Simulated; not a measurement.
`N#[C][GeH2][SH]` + HCl → `[SH][GeH2][Cl]` + `C#N`  (ligand exchange at a Ge–C bond)

Computed with an electronic-structure code on PBE0-D4/def2-TZVP structures; ΔE is electronic, products minus reactants. CBS: MP2 limit from def2 TZ/QZ plus the TZ coupled-cluster correction, frozen cores. This one scheme is used for every species. Functionals use def2-TZVPP. B3LYP here is the variant with VWN-RPA as its local correlation; programs differ in this. For Ge outer-core shells are correlated without core-valence functions, which leaves a few kJ/mol of doubt a bond. Scalar relativity is left out up to krypton. One conformer a species, not always the lowest.

| level | ΔE (kcal/mol) | difference from CCSD(T)/CBS |
| --- | --- | --- |
| revPBE-D4 | -13.2 | -0.6 |
| PBE0-D4 | -13.4 | -0.8 |
| B3LYP-D4 | -13.7 | -1.1 |
| PBE-QIDH | -12.9 | -0.3 |
| BLYP | -13.6 | -1.0 |
| r2SCAN | -13.9 | -1.3 |
| r2SCAN0 | -13.9 | -1.3 |
| BHLYP | -14.0 | -1.4 |
| RPA@PBE/def2-TZVPP | -10.6 | 2.0 |
| HF/CBS(def2) | -14.6 | -2.0 |
| CCSD(T)/CBS | -12.6 | 0 |

Largest T1 diagnostic among the species: 0.014.

In def2-TZVPP, CCSD(T) changes the Hartree–Fock value by +3.0 kcal/mol (the triples alone add +0.2 kcal/mol) and MP2 changes it by +2.6 kcal/mol. Leaving LDA and LC-ωPBE aside and taking each functional with its dispersion term where it has one, the values, not all of them listed here, spread over 1.2 kcal/mol, from B97M-V to PBE-QIDH.

CCSD(T)/CBS has its own doubt, a few kJ/mol and more with outer-core shells, so smaller differences from it don't rank the levels.

Wall-clock times of runs on species here (2 to 7 atoms): revPBE-D4/def2-TZVPP single point (4 runs), 0.2 to 1.6 s each; B3LYP-D4/def2-TZVPP single point (4 runs), 0.25 to 4.1 s each; B97M-V/def2-TZVPP single point (4 runs), 0.7 to 6 s each; PBE0-D4/def2-TZVP vibrational analysis (4 runs), 1.5 to 61 s each. They ran on 2 threads of Intel Xeon 6975P-C (where recorded). Some hosts were shared, so the times are rough. The program was a development build.
